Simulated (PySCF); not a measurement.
This PySCF input asks for the NMR shieldings of `O1C=CC(O[CH2][GeH3])=C1`, C$_{5}$H$_{8}$GeO$_{2}$; the geometry comes from GFN2-xTB.

```python
import basis_set_exchange as bse
import numpy as np
from pyscf import gto, dft
from pyscf.prop import nmr

atoms = """
Ge    2.988412   -0.657842    0.078875
C     1.294356    0.339053    0.268005
O     0.340124   -0.615148   -0.164327
C    -0.957892   -0.219921   -0.149406
C    -1.518457    1.028544    0.238079
C    -2.861682    0.894654    0.060143
O    -3.167373   -0.322645   -0.401102
C    -2.011428   -1.004518   -0.530636
H     3.156402   -1.071014   -1.341589
H     4.168413    0.165767    0.489077
H     2.931680   -1.879758    0.927596
H     1.260905    1.237879   -0.358737
H     1.099422    0.646924    1.302021
H    -1.006154    1.897211    0.596493
H    -3.669096    1.580426    0.224112
H    -2.055233   -2.010669   -0.890966
"""
names = dict.fromkeys(["Ge", "C", "O", "H"], "pcSseg-1")
basis = {el: gto.basis.parse(bse.get_basis(n, elements=[el], fmt="nwchem")) for el, n in names.items()}
mol = gto.M(atom=atoms, basis=basis, charge=0, verbose=0)
mf = dft.RKS(mol, xc="PBE0")
mf.grids.level = 2
mf.grids.alignment = dft.numint.BLKSIZE   # the property module wants whole blocks of grid points
mf.conv_tol = 1e-9
mf.kernel()

calc = nmr.RKS(mf)   # GIAO
C = mf.mo_coeff
Co = C[:, mf.mo_occ > 0]
resp = mf.gen_response(singlet=True, hermi=2)
def vind(x):   # induced exchange potential for any number of trial vectors
    d = np.einsum("pi,xij,qj->xpq", C, 2 * x.reshape(-1, C.shape[1], Co.shape[1]), Co, optimize=True)
    return np.einsum("xpq,pi,qj->xij", resp(d - d.transpose(0, 2, 1)), C, Co, optimize=True).ravel()
mo1, _ = nmr.rhf.solve_mo1(calc, with_cphf=vind)
sigma = calc.kernel(mo1)
for i, s in enumerate(sigma):   # ppm
    print("%2d %-2s %9.2f" % (i, mol.atom_pure_symbol(i), np.trace(s) / 3))
```

Q: What does it print?

A: 
```
 0 Ge   1568.50
 1 C     127.21
 2 O     272.75
 3 C      27.63
 4 C      82.43
 5 C      41.55
 6 O      56.04
 7 C      55.98
 8 H      28.00
 9 H      28.02
10 H      28.00
11 H      27.62
12 H      27.62
13 H      25.26
14 H      24.39
15 H      24.34
```

These numbers come from an equivalent density-fitted implementation of the same equations, which agrees with the script to about 0.01 ppm for H and up to a few tenths of a ppm for heavy atoms, so last digits may differ.

Relativistic effects, spin–orbit coupling among them, are left out; they matter for Ge and for the light atoms bonded to it.

Size and cost of the density-fitted run: 200 basis functions, 62 s wall time on 1 thread of an Arm Neoverse N1, shared host; peak memory 1 GiB.
